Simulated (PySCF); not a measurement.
[Ac(H2O)]3+ relaxed at several levels

Computed with PySCF 2.14.0, def2-SVP on the ligands, density fitting, scalar-relativistic core potentials, no spin-orbit coupling, vacuum. Each row is relaxed at its own level from the same template. Distances are means of the shortest metal–ligand contacts, charges and spins Mulliken's; removal energies are rigid, with the ligand's formal charge and no counterpoise, so too large; for an anion taken off a cation in vacuum most of it is the attraction of opposite charges, and multiply charged cations can part far more cheaply with an electron moved from ligand to metal.

```json
{"level": "PBE0", "basis on the metal": "Stuttgart RSC 1997 with ECP60", "point group": "C2v", "M–H2O (Å)": "2.402", "charge on M (e)": "2.61", "HOMO–LUMO gap (eV)": "8.46", "removal of one H2O (eV)": "4.18", "strongest infrared band, degenerate modes summed (cm⁻¹)": "3499", "unstable modes (below −25 cm⁻¹)": "0"}
{"level": "r2SCAN", "basis on the metal": "Stuttgart RSC 1997 with ECP60", "point group": "C2v", "M–H2O (Å)": "2.411", "charge on M (e)": "2.61", "HOMO–LUMO gap (eV)": "6.74", "removal of one H2O (eV)": "4.15", "strongest infrared band, degenerate modes summed (cm⁻¹)": "–", "unstable modes (below −25 cm⁻¹)": "not given"}
```

Q: What does the calculation give for TPSS, Stuttgart RSC 1997 with ECP60?

A: point group: C2v, M–H2O (Å): 2.405, charge on M (e): 2.57, HOMO–LUMO gap (eV): 5.98, removal of one H2O (eV): 4.26, unstable modes (below −25 cm⁻¹): not given.
```xyz
4

Ac    0.0000    0.0000   -0.0636
O     0.0000    0.0000    2.3417
H     0.7819    0.0000    2.9726
H    -0.7819    0.0000    2.9726
```

One start shape was tried for each, so a minimum needn't be the lowest isomer.

Cost: 10 timed runs behind this (inputs of 4 atoms) took 0.6 to 48 s of wall time each (median 17 s), on 2 threads of various AMD EPYC and Intel Xeon processors. The hosts were shared with other jobs, which can slow a run.
